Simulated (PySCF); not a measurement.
This PySCF input asks for the NMR shieldings of `c1c(B)[se]cc1SC`, C5H7BSSe; the geometry comes from GFN2-xTB.

```python
import basis_set_exchange as bse
import numpy as np
from pyscf import gto, dft
from pyscf.prop import nmr

atoms = """
B    -2.944303   -0.624794    0.184719
C    -1.711058    0.264900    0.113012
C    -0.392638   -0.133638    0.038947
C     0.567391    0.894750   -0.006257
S     2.315748    0.679641   -0.116773
C     2.520341   -1.087377    0.255579
C     0.037716    2.160695    0.025631
Se   -1.798999    2.153414    0.113752
H    -4.009532   -0.145568    0.241682
H    -2.810694   -1.786632    0.188761
H    -0.136590   -1.178780    0.016790
H     2.048625   -1.318237    1.205924
H     3.591637   -1.249798    0.323715
H     2.108605   -1.691432   -0.547732
H     0.609336    3.070844   -0.002109
"""
names = dict.fromkeys(["B", "C", "S", "Se", "H"], "pcSseg-1")
basis = {el: gto.basis.parse(bse.get_basis(n, elements=[el], fmt="nwchem")) for el, n in names.items()}
mol = gto.M(atom=atoms, basis=basis, charge=0, verbose=0)
mf = dft.RKS(mol, xc="PBE0")
mf.grids.level = 2
mf.grids.alignment = dft.numint.BLKSIZE   # the property module wants whole blocks of grid points
mf.conv_tol = 1e-9
mf.kernel()

calc = nmr.RKS(mf)   # GIAO
C = mf.mo_coeff
Co = C[:, mf.mo_occ > 0]
resp = mf.gen_response(singlet=True, hermi=2)
def vind(x):   # induced exchange potential for any number of trial vectors
    d = np.einsum("pi,xij,qj->xpq", C, 2 * x.reshape(-1, C.shape[1], Co.shape[1]), Co, optimize=True)
    return np.einsum("xpq,pi,qj->xij", resp(d - d.transpose(0, 2, 1)), C, Co, optimize=True).ravel()
mo1, _ = nmr.rhf.solve_mo1(calc, with_cphf=vind)
sigma = calc.kernel(mo1)
for i, s in enumerate(sigma):   # ppm
    w = np.linalg.eigvalsh((s + s.T) / 2)
    print("%2d %-2s iso %8.1f  s11 %8.1f  s22 %8.1f  s33 %8.1f" % (i, mol.atom_pure_symbol(i), w.mean(), *w))
```

Question: What are the results?

Answer: 
```
 0 B  iso     40.1  s11     -8.7  s22      1.1  s33    127.8
 1 C  iso     17.4  s11    -54.9  s22    -26.4  s33    133.7
 2 C  iso     37.2  s11    -39.3  s22     15.0  s33    136.0
 3 C  iso     40.0  s11    -27.4  s22     27.6  s33    119.7
 4 S  iso    499.5  s11    320.8  s22    437.2  s33    740.4
 5 C  iso    166.1  s11    151.1  s22    163.4  s33    183.9
 6 C  iso     34.2  s11    -63.8  s22     31.1  s33    135.2
 7 Se iso   1026.0  s11    641.3  s22   1111.3  s33   1325.5
 8 H  iso     25.1  s11     20.3  s22     25.5  s33     29.7
 9 H  iso     24.7  s11     20.5  s22     25.8  s33     28.0
10 H  iso     24.1  s11     19.6  s22     23.4  s33     29.3
11 H  iso     29.1  s11     24.7  s22     27.1  s33     35.6
12 H  iso     29.4  s11     23.9  s22     26.6  s33     37.6
13 H  iso     28.8  s11     24.1  s22     26.4  s33     35.9
14 H  iso     23.6  s11     19.9  s22     22.6  s33     28.3
```

These numbers come from an equivalent density-fitted implementation of the same equations, which agrees with the script to about 0.01 ppm for H and up to a few tenths of a ppm for heavy atoms, so last digits may differ.

Relativistic effects, spin–orbit coupling among them, are left out; they matter for Se and for the light atoms bonded to it.

Size and cost of the density-fitted run: 202 basis functions, 48 s wall time on 1 thread of an Arm Neoverse V2, shared host; peak memory 0.91 GiB.
